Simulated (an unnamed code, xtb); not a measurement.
**Redistribution: CH2BrCl + CH2BrF → CH2ClF + CH2Br2**

Species: CH2BrCl (bromochloromethane) `ClCBr`, singlet; CH2BrF (bromofluoromethane) `FCBr`, singlet; CH2ClF (chlorofluoromethane) `FCCl`, singlet; CH2Br2 (dibromomethane) `BrCBr`, singlet. The partners trade Br for F; both sit on C, so the bond types are kept.

Shapes, held fixed at every level: PBE0-D4/def2-TZVP. Programs: unnamed code, xtb 6.7.1. The zero-point and thermal change to 298 K, harmonic and unscaled (PBE0-D4/def2-TZVP), is 0.0 kJ/mol.

(1) Estimate the reaction enthalpy at 298 K.

Answers

(1) From tabulated heats of formation (Active Thermochemical Tables), ΔH(298 K) = -3.5 kJ/mol. All levels lie within 4 kJ/mol, near the uncertainty of the heats themselves, so they can't be ranked here. Relativity is left out for Br. Outer-core shells of Br are correlated in most correlated rows, in sets that cover them unevenly. Core time is wall time times threads, on shared x86 and Arm servers, and rough.

```
              level                    kind  ΔH (kJ/mol)  computed − measured core time (all species)
           GFN0-xTB          semi-empirical         +0.2                 +3.7                       –
   SPW92/def2-TZVPP                     LDA         -2.4                 +1.1                   6.8 s
B3LYP-D4/def2-TZVPP           global hybrid         -3.0                 +0.5                    19 s
BHLYP-D4/def2-TZVPP           global hybrid         -4.3                 -0.8                    14 s
 PBE0-D4/def2-TZVPP           global hybrid         -3.5                  0.0                    14 s
 wB97X-V/def2-TZVPP  range-separated hybrid         -4.0                 -0.5                    38 s
  B2PLYP/def2-TZVPP           double hybrid         -3.9                 -0.4                    24 s
     MP2/def2-TZVPP     perturbation theory         -6.1                 -2.6                       –
 CCSD(T)/def2-TZVPP   coupled cluster or CI         -5.1                 -1.6                    86 s
```

Timing: 51 timed runs behind this, on 1 to 4 threads of various AMD EPYC, Arm Neoverse and Intel Xeon processors (where recorded). Among them: PBE0-D4/def2-TZVP vibrational analysis in the unnamed code (4 runs, 5 atoms), 9.5 to 26 s each on 2 to 4 threads. The times give a sense of scale, and aren't a controlled comparison. Some hosts were shared, so the times are rough. The unnamed code was a development build.
